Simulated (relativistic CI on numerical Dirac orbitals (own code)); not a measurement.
Electric-dipole transitions in Ra³²⁺

These numbers are calculated, not measured: Dirac-Coulomb-Breit CI, orbitals from a KLI potential per configuration, model QED (radiative potential, 1s self-energy scaled to tabulated hydrogen-like ionisation energies), unscaled Slater integrals (own radial code, finite nucleus).

Configuration list (outside the closed core [Ar] 3d10): 4s2.4p6.4d10.4f10, 4s2.4p6.4d10.4f9.5s, 4s2.4p6.4d9.4f11, 4s2.4p6.4d10.4f8.5s2, 4s2.4p6.4d10.4f9.5p, 4s2.4p6.4d8.4f12, 4s2.4p6.4d10.4f8.5s.5p, 4s2.4p5.4d10.4f11, 4s2.4p6.4d9.4f10.5s, 4s.4p6.4d10.4f11, 4s2.4p4.4d10.4f12, 4s2.4p6.4d10.4f9.6s, 4p6.4d10.4f12, 4s.4p6.4d9.4f12, 4s.4p5.4d10.4f12. Levels of other configurations are missing.

```
λ vac (nm)                         Lower                             Upper   A (s⁻¹)  E lower (cm⁻¹)  E upper (cm⁻¹)
    6.0679    4s2.4p6.4d10.4f10 5I_8 [1]   4s2.4p6.4d10.4f9.5s 5K°_9 [256]  9.55e+05               0         1648013
    6.2520    4s2.4p6.4d10.4f10 5I_8 [1]   4s2.4p6.4d10.4f9.5s 3K°_8 [195]  5.45e+05               0         1599482
    6.2810  4s2.4p6.4d10.4f10 3M_10 [21]  4s2.4p6.4d10.4f9.5s 3M°_10 [369]  3.72e+06          140927         1733022
    6.3160    4s2.4p6.4d10.4f10 3H_6 [4]   4s2.4p6.4d10.4f9.5s 3I°_7 [250]  4.85e+05           60739         1644025
    6.3267    4s2.4p6.4d10.4f10 3F_4 [6]   4s2.4p6.4d10.4f9.5s 3F°_4 [265]  1.58e+06           74639         1655245
    6.5087   4s2.4p6.4d10.4f10 3M_9 [46]   4s2.4p6.4d10.4f9.5s 1M°_9 [376]  1.86e+06          203234         1739640
    6.5886   4s2.4p6.4d10.4f10 3M_9 [46]   4s2.4p6.4d10.4f9.5s 3M°_9 [353]  1.91e+06          203234         1721007
    6.7019    4s2.4p6.4d10.4f10 3G_5 [2]   4s2.4p6.4d10.4f9.5s 5K°_6 [141]  4.51e+05           42240         1534360
    6.7316    4s2.4p6.4d10.4f10 3F_4 [6]   4s2.4p6.4d10.4f9.5s 3G°_5 [160]  7.14e+05           74639         1560163
    6.7375    4s2.4p6.4d10.4f10 3H_6 [4]   4s2.4p6.4d10.4f9.5s 5G°_6 [148]  1.05e+06           60739         1544974
    6.7690   4s2.4p6.4d10.4f10 3H_6 [22]   4s2.4p6.4d10.4f9.5s 3K°_6 [223]  2.09e+06          145674         1623002
    6.7763   4s2.4p6.4d10.4f10 3G_3 [58]   4s2.4p6.4d10.4f9.5s 3H°_4 [347]  4.47e+06          239991         1715717
    6.7860    4s2.4p6.4d10.4f10 3H_6 [4]   4s2.4p6.4d10.4f9.5s 5K°_6 [141]  4.87e+05           60739         1534360
    6.8047    4s2.4p6.4d10.4f10 5I_7 [5]   4s2.4p6.4d10.4f9.5s 5H°_7 [140]  6.34e+05           62413         1531992
    6.8187   4s2.4p6.4d10.4f10 3H_5 [45]   4s2.4p6.4d10.4f9.5s 3I°_6 [289]  4.55e+06          202221         1668780
    6.8666    4s2.4p6.4d10.4f10 3D_2 [3]   4s2.4p6.4d10.4f9.5s 5P°_3 [128]  1.06e+06           49830         1506152
    6.8755    4s2.4p6.4d10.4f10 3G_5 [2]   4s2.4p6.4d10.4f9.5s 7H°_5 [123]  1.20e+06           42240         1496688
    6.9094  4s2.4p6.4d10.4f10 1N_10 [62]  4s2.4p6.4d10.4f9.5s 3O°_10 [327]  2.20e+06          250663         1697958
    6.9120    4s2.4p6.4d10.4f10 3D_2 [3]   4s2.4p6.4d10.4f9.5s 5G°_2 [122]  2.01e+06           49830         1496587
    6.9223    4s2.4p6.4d10.4f10 5I_5 [9]   4s2.4p6.4d10.4f9.5s 5I°_5 [147]  2.47e+06           98597         1543202
    6.9269   4s2.4p6.4d10.4f10 1H_5 [23]   4s2.4p6.4d10.4f9.5s 3G°_5 [191]  2.52e+06          153061         1596712
    6.9707   4s2.4p6.4d10.4f10 1H_5 [23]   4s2.4p6.4d10.4f9.5s 3H°_6 [183]  1.49e+06          153061         1587630
    6.9763   4s2.4p6.4d10.4f10 3K_8 [54]   4s2.4p6.4d10.4f9.5s 3I°_7 [272]  2.74e+06          226225         1659652
    6.9867   4s2.4p6.4d10.4f10 5G_5 [17]   4s2.4p6.4d10.4f9.5s 5F°_5 [153]  1.94e+06          121597         1552889
    6.9996    4s2.4p6.4d10.4f10 5I_8 [1]   4s2.4p6.4d10.4f9.5s 5H°_7 [109]  3.16e+05               0         1428662
    7.0206    4s2.4p6.4d10.4f10 3F_4 [7]   4s2.4p6.4d10.4f9.5s 5P°_3 [128]  2.47e+06           81765         1506152
    7.0483    4s2.4p6.4d10.4f10 3G_5 [2]   4s2.4p6.4d10.4f9.5s 3G°_5 [113]  4.05e+06           42240         1461015
    7.0821  4s2.4p6.4d10.4f10 1N_10 [62]  4s2.4p6.4d10.4f9.5s 3M°_10 [278]  4.11e+06          250663         1662679
    7.0881    4s2.4p6.4d10.4f10 3F_4 [7]   4s2.4p6.4d10.4f9.5s 5G°_3 [121]  2.45e+06           81765         1492588
    7.0980   4s2.4p6.4d10.4f10 3I_6 [30]   4s2.4p6.4d10.4f9.5s 3K°_6 [171]  1.78e+06          167515         1576355
    7.1054    4s2.4p6.4d10.4f10 5I_8 [1]   4s2.4p6.4d10.4f9.5s 7H°_8 [108]  8.94e+05               0         1407377
    7.1336   4s2.4p6.4d10.4f10 1K_7 [33]   4s2.4p6.4d10.4f9.5s 3I°_7 [172]  1.47e+06          175323         1577141
    7.2001  4s2.4p6.4d10.4f10 3M_10 [21]   4s2.4p6.4d10.4f9.5s 3L°_9 [139]  9.81e+05          140927         1529798
    7.2289   4s2.4p6.4d10.4f10 1L_8 [29]   4s2.4p6.4d10.4f9.5s 3K°_8 [151]  1.31e+06          165853         1549189
    7.2419   4s2.4p6.4d10.4f10 3I_7 [74]   4s2.4p6.4d10.4f9.5s 3K°_8 [273]  2.37e+06          279285         1660144
    7.2503    4s2.4p6.4d10.4f10 3F_4 [7]   4s2.4p6.4d10.4f9.5s 3G°_5 [113]  2.13e+06           81765         1461015
    7.2597   4s2.4p6.4d10.4f10 3I_6 [30]   4s2.4p6.4d10.4f9.5s 5G°_6 [148]  1.67e+06          167515         1544974
    7.2624   4s2.4p6.4d10.4f10 3I_7 [40]   4s2.4p6.4d10.4f9.5s 5I°_7 [166]  1.97e+06          193252         1570202
    7.2830    4s2.4p6.4d10.4f10 3F_4 [7]   4s2.4p6.4d10.4f9.5s 3F°_4 [112]  2.35e+06           81765         1454831
    7.2911   4s2.4p6.4d10.4f10 3I_6 [30]   4s2.4p6.4d10.4f9.5s 7H°_5 [143]  2.01e+06          167515         1539051
    7.3283   4s2.4p6.4d10.4f10 3H_5 [45]   4s2.4p6.4d10.4f9.5s 3F°_4 [163]  3.25e+06          202221         1566800
    7.3460  4s2.4p6.4d10.4f10 1N_10 [62]  4s2.4p6.4d10.4f9.5s 3M°_10 [209]  2.47e+06          250663         1611953
    7.4728   4s2.4p6.4d10.4f10 5G_6 [12]   4s2.4p6.4d10.4f9.5s 5G°_6 [111]  1.54e+06          106021         1444212
    7.5163   4s2.4p6.4d10.4f10 3G_5 [31]   4s2.4p6.4d10.4f9.5s 5F°_4 [125]  2.13e+06          169305         1499744
    7.6925   4s2.4p6.4d10.4f10 3K_7 [18]   4s2.4p6.4d10.4f9.5s 5H°_7 [109]  9.17e+05          128698         1428662
```

Terms are leading LS components. Brackets give the number of a level in order of energy, since labels repeat. The list gives strong lines, with weight on those to low levels, without lines whose two gauges differ by over a factor of 2.5, among the lowest 400 of 9409 levels, so that lines to higher ones, which can be the strongest, are missing. Levels whose partners in the same complex of configurations lie outside the list can be far off, and so can their lines. Rates are taken at the computed energies, electric ones in the length gauge.

At this charge energies of transitions that change n are usually good to better than 1 %, and those within a shell (Δn = 0) to a few per cent. Terms inside the open d or f shell come out 10 to 20 % too wide with unscaled integrals.

LS names give the leading component of a level, which can be under half, so a name can repeat, a term be missing and a line seem to break the LS rules.

Timing: the calculation behind this took 23 s of wall time on one thread (processor not recorded).
